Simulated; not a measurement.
Start from `NB(Cl)CF` and change one atom or group to get `C=CB(N)CF`.

PBE0-D4/def2-TZVP geometries, multiplicity 1. Each molecule was computed in one conformer, which needn't be the lowest.

| property | `NB(Cl)CF` |
| --- | --- |
| HOMO energy (B3LYP/def2-TZVPP) / eV | -8.22 |
| size of the dipole moment (B3LYP/def2-TZVPP) / D | 4.02 |
| LUMO energy (PBE/def2-TZVPP) / eV | -0.82 |
| size of the dipole moment (PBE/def2-TZVPP) / D | 3.91 |
| size of the dipole moment (ωB97M-V/def2-TZVPP) / D | 4.02 |
| HOMO–LUMO gap (ωB97M-V/def2-TZVPP) / eV | 12.62 |

(1) What does the change do to each property? (An estimate is asked.)

Answers

(1) The program gave:
| property | `C=CB(N)CF` | shift |
| --- | --- | --- |
| HOMO energy (B3LYP/def2-TZVPP) / eV | -7.37 | 0.85 |
| size of the dipole moment (B3LYP/def2-TZVPP) / D | 3.12 | -0.90 |
| LUMO energy (PBE/def2-TZVPP) / eV | -1.74 | -0.92 |
| size of the dipole moment (PBE/def2-TZVPP) / D | 3.06 | -0.85 |
| size of the dipole moment (ωB97M-V/def2-TZVPP) / D | 3.12 | -0.90 |
| HOMO–LUMO gap (ωB97M-V/def2-TZVPP) / eV | 11.17 | -1.45 |

With PBE0 the HOMO rises by 0.87 eV and the LUMO falls by 0.95 eV, so the gap narrows by about 1.82 eV. PBE moves the HOMO by 0.62 eV and ωB97M-V by 0.92 eV. Dipoles are sizes alone; their direction can turn.

B3LYP here is the variant with VWN-RPA as its local correlation; programs differ in this.

Positive LUMOs are unbound, so they and the gaps depend on the basis.

Wall-clock times of runs on species here (9 to 13 atoms): PBE0-D4/def2-TZVPP single point (2 runs), 3.2 to 4.1 s each on 2 to 4 threads; B97M-V/def2-TZVPP single point, 14 s on 2 threads; PBE0-D4/def2-TZVP relaxation (2 runs), 66 to 73 s each on 2 to 4 threads; PBE0-D4/def2-TZVP vibrational analysis, 2.9 min on 2 threads. The processor was Arm Neoverse V1. The hosts were shared, so the times are rough. The program was a development build.
